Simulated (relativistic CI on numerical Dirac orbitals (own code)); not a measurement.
## Level scheme of Ra⁸⁰⁺

Computed by Dirac-Coulomb-Breit CI, orbitals from a KLI potential per configuration, model QED, unscaled Slater integrals (own radial code, finite nucleus).

Configurations in the expansion (outside the closed core 1s2): 2s2 2p4, 2s 2p5, 2p6, 2s2 2p3 3s, 2p5 3s, 2s2 2p3 3p, 2p5 3p, 2s2 2p3 3d, 2p5 3d, 2s 2p4 3s, 2s 2p4 3p, 2s 2p4 3d, 2s2 2p3 4s, 2s2 2p3 4p, 2s2 2p3 4d, 2s2 2p3 4f. Levels of other configurations are missing.

The lowest level is 2s2 2p4 3P_2, with 67 % of that term; Hund's rules for 2s2 2p4 give 3P with J = 2, in agreement.

```csv
No.,Configuration,Term,J,E (eV),%,Next component (%),Landé g,jj configuration (%)
1,2s2 2p4,3P,2,0.0,67,33 1D,1.286,2p3/2^2 (100)
2,2s2 2p4,1S,0,79.8,66,34 3P,,2p3/2^2 (100)
3,2s2 2p4,3P,1,3175.6,100,,1.455,2p1/2 2p3/2^3 (100)
4,2s2 2p4,1D,2,3193.5,67,33 3P,1.106,2p1/2 2p3/2^3 (100)
5,2s 2p5,3P°,2,3717.4,100,,1.444,2s 2p3/2^3 (100)
6,2s 2p5,1P°,1,3827.2,64,36 3P°,1.131,2s 2p3/2^3 (100)
7,2s2 2p4,3P,0,6412.3,66,34 1S,,2p3/2^4 (100)
8,2s 2p5,3P°,0,6911.4,100,,,2s 2p1/2 2p3/2^4 (100)
9,2s 2p5,3P°,1,6954.0,64,36 1P°,1.249,2s 2p1/2 2p3/2^4 (100)
10,2p6,1S,0,7592.4,99,,,closed (99)
11,2s2 2p3 3s,3P°,2,12202.7,49,23 5S°,1.461,2p3/2 3s (100)
12,2s2 2p3 3s,1P°,1,12214.3,33,28 3D°,1.116,2p3/2 3s (100)
13,2s2 2p3 3p,3P,1,12366.1,33,19 5P,1.447,2p3/2 3p1/2 (100)
14,2s2 2p3 3p,3D,2,12366.5,26,22 1D,1.129,2p3/2 3p1/2 (100)
15,2s2 2p3 3p,3D,3,13279.2,51,23 5P,1.301,2p3/2 3p3/2 (100)
16,2s2 2p3 3p,3P,1,13280.4,34,29 1P,1.308,2p3/2 3p3/2 (100)
17,2s2 2p3 3p,3P,2,13317.8,46,22 1D,1.297,2p3/2 3p3/2 (100)
18,2s2 2p3 3p,3P,0,13352.2,68,32 1S,,2p3/2 3p3/2 (100)
19,2s2 2p3 3d,3D°,2,13427.5,33,29 3F°,1.022,2p3/2 3d3/2 (100)
20,2s2 2p3 3d,3F°,3,13436.9,27,23 1F°,1.044,2p3/2 3d3/2 (100)
21,2s2 2p3 3d,3D°,1,13442.3,36,27 3P°,1.047,2p3/2 3d3/2 (100)
22,2s2 2p3 3d,3P°,0,13449.7,66,23 5D°,,2p3/2 3d3/2 (100)
23,2s2 2p3 3d,3F°,4,13642.8,52,23 5D°,1.221,2p3/2 3d5/2 (100)
24,2s2 2p3 3d,3D°,2,13657.8,34,29 3P°,1.202,2p3/2 3d5/2 (100)
25,2s2 2p3 3d,3D°,3,13676.3,49,21 1F°,1.200,2p3/2 3d5/2 (100)
26,2s2 2p3 3d,3D°,1,13693.9,31,30 1P°,1.086,2p3/2 3d5/2 (100)
27,2s2 2p3 3s,5S°,2,15362.9,55,35 3D°,1.563,2p1/2 2p3/2^2 3s (100)
28,2s2 2p3 3s,3S°,1,15378.5,55,44 3D°,1.282,2p1/2 2p3/2^2 3s (100)
29,2s2 2p3 3s,3D°,3,15386.5,100,,1.282,2p1/2 2p3/2^2 3s (100)
30,2s2 2p3 3s,1D°,2,15398.6,67,32 3D°,1.000,2p1/2 2p3/2^2 3s (100)
31,2s2 2p3 3s,3P°,0,15460.3,100,,,2p1/2 2p3/2^2 3s (100)
32,2s2 2p3 3s,3P°,1,15463.8,67,33 1P°,1.281,2p1/2 2p3/2^2 3s (100)
33,2s2 2p3 3p,5P,1,15520.8,46,22 3D,1.617,2p1/2 2p3/2^2 3p1/2 (100)
34,2s2 2p3 3p,3F,2,15528.4,34,28 3P,1.176,2p1/2 2p3/2^2 3p1/2 (100)
35,2s2 2p3 3p,3F,3,15543.5,44,33 1F,1.061,2p1/2 2p3/2^2 3p1/2 (100)
36,2s2 2p3 3p,3P,2,15603.5,49,22 1D,1.279,2p1/2 2p3/2^2 3p1/2 (99)
37,2s2 2p3 3p,3D,1,15614.7,74,22 1P,0.614,2p1/2 2p3/2^2 3p1/2 (100)
38,2s2 2p3 3p,3P,0,15682.3,65,34 1S,,2p1/2 2p3/2^2 3p1/2 (99)
39,2s 2p4 3s,5P,3,15830.9,68,31 3D,1.509,2s 2p3/2^2 3s (100)
40,2s 2p4 3s,3P,2,15871.5,58,19 3D,1.345,2s 2p3/2^2 3s (99)
41,2s 2p4 3s,3S,1,15974.2,65,20 5P,1.958,2s 2p3/2^2 3s (100)
42,2s 2p4 3s,1P,1,15984.5,35,34 3D,0.950,2s 2p3/2^2 3s (100)
43,2s 2p4 3s,3P,2,15994.7,58,19 1D,1.339,2s 2p3/2^2 3s (100)
44,2s 2p4 3p,3D°,3,16003.1,41,23 5D°,1.289,2s 2p3/2^2 3p1/2 (100)
45,2s 2p4 3p,5P°,2,16003.5,29,26 3P°,1.551,2s 2p3/2^2 3p1/2 (100)
```

Energies count from the lowest computed level; ° marks odd parity. Filled j subshells are mostly left out of the jj labels.

The mean weight of the leading LS term, summed over parents, in these 45 levels is 57 %, and that of the leading jj configuration (from the same eigenvectors) 100 %, so jj coupling describes them better and the LS labels are nominal.

At this charge energies of transitions that change n are usually good to better than 1 %, and those within a shell (Δn = 0) to a few per cent.

LS names give the leading component of a level, which can be under half, so a name can repeat, a term be missing and a line seem to break the LS rules.

Cost: the calculation behind this needed 1 s (wall time) on one thread (processor not recorded).
